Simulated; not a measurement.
Results of a calculation; reference values are marked as such.
Task: Species: At+. Configuration: [Hg] 6p4 (the NIST ground configuration). Level of theory: scalar-relativistic Kohn-Sham, PBEsol, spin-polarised, spherical densities, finite nucleus; open shells are filled with parallel spins first (spin-orbit coupling, left out, can overturn this in heavy ions); Fermi nuclear charge, rms radius 5.5391 fm; hard spherical wall at 10 bohr (a radial shooting solver on a logarithmic mesh with Libxc functionals). Some entries of the table are withheld. Estimate them.

orbital,occ.,eigenvalue (eV),r(max) (bohr)
1s up,1,-95834.01,0.009306
1s down,1,-95833.97,0.009306
2s up,1,-17383.32,0.05435
2s down,1,-17383.30,0.05435
2p up,3,-14794.57,0.04556
2p down,3,-14794.54,0.04556
3s up,1,-4248.099,0.1533
3s down,1,-4248.075,0.1533
3p up,3,-3513.265,0.1542
3p down,3,-3513.238,0.1542
3d up,5,-2795.896,0.1257
3d down,5,-2795.871,0.1257
4s up,1,-1006.952,0.3435
4s down,1,-1006.912,0.3435
4p up,3,-766.1612,0.3637
4p down,3,-766.1187,0.3637
4d up,5,-497.5192,0.3685
4d down,5,-497.4715,0.3685
4f up,7,-203.5501,0.3274
4f down,7,-203.4973,0.3274
5s up,1,-195.3438,0.7359
5s down,1,-195.2335,0.7359
5p up,3,-125.7907,0.8194
5p down,3,-125.6791,0.8195
5d up,5,-48.6367,0.9652
5d down,5,-48.3847,0.9647
6s up,1,-28.4109,1.710
6s down,1,-27.2380,1.696
6p up,3,(1),2.125
6p down,1,(2),2.113
7s up,0,(3),4.398
7s down,0,(4),4.512
6d up,0,-3.8522,3.503
6d down,0,-3.0726,3.798
5f up,0,0.2342,5.463
5f down,0,0.7213,5.806

Result: 
(1) 6p up eigenvalue (eV): -15.0813
(2) 6p down eigenvalue (eV): -13.7239
(3) 7s up eigenvalue (eV): -5.4456
(4) 7s down eigenvalue (eV): -4.9242

Run time: the calculation behind this took 0.32 s (wall time) on one thread (processor not recorded).
